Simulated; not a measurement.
Results of a calculation; reference values are marked as such.
All-electron atom: Fe10+ in [Ne] 3s2 3p4 (the NIST ground configuration). Level of theory: scalar-relativistic Kohn-Sham, PBEsol, spin-polarised, spherical densities, finite nucleus; open shells are filled with parallel spins first; Fermi nuclear charge, rms radius 3.7377 fm (a radial shooting solver on a logarithmic mesh with Libxc functionals).

Normalised radial functions P(r) = r R(r), r in bohr:

| r | 2p up | 3s up |
|---|---|---|
| 0.002422 | 0.0035 | 0.0826 |
| 0.002709 | 0.0043 | 0.0915 |
| 0.003055 | 0.0054 | 0.1020 |
| 0.003417 | 0.0067 | 0.1128 |
| 0.003821 | 0.0082 | 0.1245 |
| 0.004274 | 0.0102 | 0.1373 |
| 0.004781 | 0.0125 | 0.1511 |
| 0.005348 | 0.0155 | 0.1661 |
| 0.005981 | 0.0191 | 0.1823 |
| 0.006744 | 0.0238 | 0.2008 |
| 0.007543 | 0.0293 | 0.2192 |
| 0.008437 | 0.0361 | 0.2387 |
| 0.009437 | 0.0443 | 0.2591 |
| 0.01056 | 0.0544 | 0.2802 |
| 0.01181 | 0.0667 | 0.3019 |
| 0.01321 | 0.0817 | 0.3236 |
| 0.01489 | 0.1012 | 0.3466 |
| 0.01665 | 0.1233 | 0.3672 |
| 0.01863 | 0.1499 | 0.3862 |
| 0.02083 | 0.1818 | 0.4028 |
| 0.0233 | 0.2198 | 0.4159 |
| 0.02607 | 0.2649 | 0.4244 |
| 0.02916 | 0.3179 | 0.4270 |
| 0.03287 | 0.3847 | 0.4215 |
| 0.03677 | 0.4574 | 0.4071 |
| 0.04113 | 0.5408 | 0.3819 |
| 0.046 | 0.6357 | 0.3445 |
| 0.05145 | 0.7423 | 0.2935 |
| 0.05755 | 0.8603 | 0.2279 |
| 0.06437 | 0.9889 | 0.1473 |
| 0.07258 | 1.1366 | 0.0449 |
| 0.08118 | 1.2809 | -0.0642 |
| 0.0908 | 1.4275 | -0.1834 |
| 0.1016 | 1.5714 | -0.3081 |
| 0.1136 | 1.7065 | -0.4323 |
| 0.1271 | 1.8256 | -0.5481 |
| 0.1421 | 1.9210 | -0.6460 |
| 0.1602 | 1.9880 | -0.7195 |
| 0.1792 | 2.0102 | -0.7476 |
| 0.2005 | 1.9878 | -0.7267 |
| 0.2242 | 1.9181 | -0.6497 |
| 0.2508 | 1.8015 | -0.5130 |
| 0.2805 | 1.6424 | -0.3185 |
| 0.3138 | 1.4491 | -0.0741 |
| 0.3538 | 1.2171 | 0.2264 |
| 0.3957 | 0.9923 | 0.5210 |
| 0.4426 | 0.7743 | 0.8036 |
| 0.495 | 0.5757 | 1.0476 |
| 0.5537 | 0.4056 | 1.2283 |
| 0.6193 | 0.2691 | 1.3269 |
| 0.6927 | 0.1669 | 1.3348 |
| 0.781 | 0.0921 | 1.2472 |
| 0.8736 | 0.0485 | 1.0930 |
| 0.9771 | 0.0233 | 0.8947 |
| 1.093 | 0.0100 | 0.6819 |
| 1.222 | 0.0039 | 0.4818 |
| 1.367 | 0.0013 | 0.3139 |
| 1.529 | 0.0004 | 0.1873 |
| 1.724 | 0.0001 | 0.0966 |
| 1.929 | 0.0000 | 0.0465 |
| 2.157 | 0.0000 | 0.0198 |
| 2.413 | 0.0000 | 0.0074 |

2p up: eigenvalue -959.63 eV, 0 radial nodes, <r> = 0.234 bohr, 90 % of the charge inside 0.383 bohr. 3s up: eigenvalue -317.28 eV, 2 radial nodes at r = 0.0761, 0.324 bohr, <r> = 0.723 bohr, 90 % of the charge inside 1.06 bohr.

Cost: the calculation behind this needed 0.07 s of wall time on one thread (processor not recorded).
